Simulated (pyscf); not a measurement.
PySCF, gas phase, ωB97X-D3(BJ)/def2-SVP geometries. Correlated levels are frozen-core, on RHF or UHF. ΔMP2 is the change of the MP2 total energy from the triple- to the quadruple-zeta basis.

Problem. `[GeH2]` [singlet] + `[F][GeH3]` → `[F][GeH2][GeH3]`
Surface: singlet. Broken: F–Ge. Formed: Ge–Ge, F–Ge. Give ΔE‡ and ΔE from CCSD(T)/def2-TZVPP + ΔMP2(QZVPP), relative to the separated reactants.

Solution. ΔE‡ = -1.8 kcal/mol, ΔE = -47.5 kcal/mol. Zero-point energy shifts the barrier by +2.2 kcal/mol. It is an insertion, with an imaginary mode of 238i cm⁻¹. On the reactant side the descent ends in an adduct with a F–Ge contact, 11.6 kcal/mol under the separated species and 5.2 kcal/mol under the saddle at ωB97X-D3(BJ)/def2-TZVP. At CCSD(T) the saddle lies under the separated reactants, which points to a path from their complex (located at ωB97X-D3(BJ) alone). What is counted as formed (F–Ge) is already present as a longer contact in the reactant adduct; forming that adduct is a step of its own. At ωB97X-D3(BJ)/def2-TZVP the barrier from the zero used here is -6.3 kcal/mol. A second saddle between the same species, where H moves between the Ge atoms instead of F, lies higher in electronic energy at ωB97X-D3(BJ)/def2-SVP; others may exist. The CCSD(T) − MP2 part came from the unnamed code, without density fitting, on the same reference. The frozen core leaves the outer d or s,p core shells of the metals and heavy elements correlated in the MP2 and CC values, and def2-TZVPP describes them poorly, which can shift differences by a few kcal/mol. Elements up to Kr have no core potential and no relativistic terms here.
